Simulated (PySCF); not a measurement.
C3H11FSi2.
Atom-mapped SMILES: `[F:1][CH2:2][C@@H:3]([SiH3:4])[CH2:5][SiH3:6]` (hydrogens: H7, H8 on C2; H9 on C3; H10, H11, H12 on Si4; H13, H14 on C5; H15, H16, H17 on Si6)

Torsions of this conformer, `[F:1][CH2:2][C@@H:3]([SiH3:4])[CH2:5][SiH3:6]`: F1–C2–C3–Si4 172°, C2–C3–C5–Si6 58°.

The closed-shell ground state was solved at several levels (PySCF, density fitting, gas phase, non-relativistic). The structure is a single PBE0-D3(BJ)/def2-SVP conformer in the gas phase; no vibrational or solvent corrections.

```json
{"level": "B3LYP/def2-SVPD", "basis functions": "219", "total energy (Eh)": "-799.4661", "HOMO (eV)": "-7.94", "LUMO (eV)": "-0.09", "gap (eV)": "7.85", "dipole (D)": "1.87"}
{"level": "PBE0/pcSseg-1", "basis functions": "171", "total energy (Eh)": "-799.2132", "HOMO (eV)": "-8.17", "LUMO (eV)": "0.46", "gap (eV)": "8.63", "dipole (D)": "1.87"}
```

(1) What might CAM-B3LYP/pcSseg-1 (171 basis functions) give for the same quantities?

(2) Over all these levels, which gives the widest orbital gap and which the narrowest?

(3) How far do the dipole and the HOMO energy spread over the levels?

Results:

(1) Total energy -799.6244 Eh, HOMO -9.49 eV, LUMO 1.44 eV, gap 10.93 eV, dipole 1.92 D.

(2) CAM-B3LYP/pcSseg-1 (range-separated hybrid) has the widest, 10.93 eV, and B3LYP/def2-SVPD (global hybrid, 20 % exact exchange) the narrowest, 7.85 eV. Functional and basis both differ between the two, so the spread mixes both effects.

(3) The dipole runs from 1.87 to 1.92 D (mean 1.88 D) and the HOMO from -9.49 to -7.94 eV.

Wall-clock times with 17 atoms in the input: PBE0/pcSseg-1 NMR shielding, 21 s; CAM-B3LYP/pcSseg-1 NMR shielding, 28 s; TDDFT B3LYP/def2-SVPD, 4 min. They ran on one thread (processor not recorded). The times give a sense of scale, and aren't a controlled comparison.
